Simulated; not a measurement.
Isolated molecules relaxed with PBE0-D4/def2-TZVP; ΔE leaves out vibrations. CCSD(T)/CBS is the MP2 limit (def2-TZVPP, def2-QZVPP) plus CCSD(T) − MP2 in def2-TZVPP, frozen cores. This one scheme is used for every species. DFT in def2-TZVPP. For Ga outer-core shells are correlated without core-valence functions, which leaves a few kJ/mol of doubt a bond. Scalar relativity is left out up to krypton.

`[GaH2][N]1BC1` + H₂O → `[OH][GaH2]` + `B1CN1`  (formal hydrolysis of a Ga–N bond)

```json
{"species": "`[GaH2][N]1BC1`", "r2SCAN-D4 energy (Eh)": "-2045.50535"}
{"species": "H₂O", "r2SCAN-D4 energy (Eh)": "-76.42324"}
{"species": "`[OH][GaH2]`", "r2SCAN-D4 energy (Eh)": "-2001.88006"}
{"species": "`B1CN1`", "r2SCAN-D4 energy (Eh)": "-120.05020"}
```

(1) Work out ΔE.

Largest T1 diagnostic among the species: 0.015.

Answers

(1) ΔE = (-2001.88006) + (-120.05020) − (-2045.50535) − (-76.42324) = -0.00167 Eh = -4.4 kJ/mol. CCSD(T)/CBS gives +3.6 kJ/mol.

From PBE to PBE0 (25 % exact exchange), in def2-TZVPP and without D4, ΔE moves by +4.7 kJ/mol. At CCSD(T), def2-SVP lies −11.8 kJ/mol from the extrapolated value and def2-TZVPP −1.3 kJ/mol. Leaving LDA and LC-ωPBE aside and taking each functional with its dispersion term where it has one, the values, not all of them listed here, spread over 7.6 kJ/mol, from CAM-B3LYP-D4 to BHLYP-D4.

Wall-clock times of runs on species here (3 to 9 atoms): CCSD(T)/def2-SVP single point (4 runs), 0.15 to 7.5 s each; PBE0-D4/def2-TZVP vibrational analysis (4 runs), 0.8 s to 3.1 min each. They ran on 2 threads of Arm Neoverse V1 or Intel Xeon Platinum 8581C (where recorded). Some hosts were shared, so the times are rough. The program was a development build.
